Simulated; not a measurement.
Consider the formal exchange of groups at a C–C bond: `CC([SeH])=C=N` + SiH₄ → `N=C=C([SiH3])[SeH]` + CH₄.

Gas-phase electronic energies from the program, PBE0-D4/def2-TZVP geometries. CCSD(T)/CBS adds triple-zeta CCSD(T) − MP2 to the extrapolated MP2 energy (def2 sets, frozen cores). This one scheme is used for every species. Functionals use def2-TZVPP. For Se outer-core shells are correlated without core-valence functions, which leaves a few kJ/mol of doubt a bond. Scalar relativity is left out up to krypton. One conformer a species, not always the lowest.

Is it downhill or uphill in electronic energy at CCSD(T)/CBS, and by how much? (Best estimate.)

The program gave: Downhill: ΔE = -66.0 kJ/mol.

What do these levels give: r2SCAN-D4, ωB97X-V, B2PLYP, PBE, r2SCAN, PBE0, HF/def2-QZVPP, MP2/def2-QZVPP, SCS-MP2/def2-QZVPP, HF/CBS(def2), MP2/CBS(def2), CCSD/CBS(def2)? (An estimate is asked.)

The calculation gave: r2SCAN-D4 -68.6, ωB97X-V -62.2, B2PLYP -65.7, PBE -61.9, r2SCAN -68.1, PBE0 -62.7, HF/def2-QZVPP -62.5, MP2/def2-QZVPP -70.6, SCS-MP2/def2-QZVPP -66.7, HF/CBS(def2) -62.6, MP2/CBS(def2) -71.7, CCSD/CBS(def2) -64.7 kJ/mol.

Largest T1 diagnostic among the species: 0.013.

The D4 term adds −3.6 kJ/mol with B3LYP and −2.0 kJ/mol with PBE0; it sums over pairs of atoms, weighted by their polarisabilities, and B3LYP, whose exchange is more repulsive, gets the larger term.

B3LYP here is the variant with VWN-RPA as its local correlation; programs differ in this.

Wall-clock times of runs on species here (5 to 10 atoms): PBE0-D4/def2-TZVPP single point (4 runs), 0.25 to 4.1 s each; wB97X-V/def2-TZVPP single point (4 runs), 0.75 to 10 s each; PBE0-D4/def2-TZVP relaxation (4 runs), 0.85 to 58 s each; CCSD(T)/def2-TZVPP single point (4 runs), 0.55 s to 4 min each. They ran on 2 to 4 threads of Arm Neoverse V1 or Intel Xeon 6975P-C (where recorded). Some hosts were shared, so the times are rough. The program was a development build.
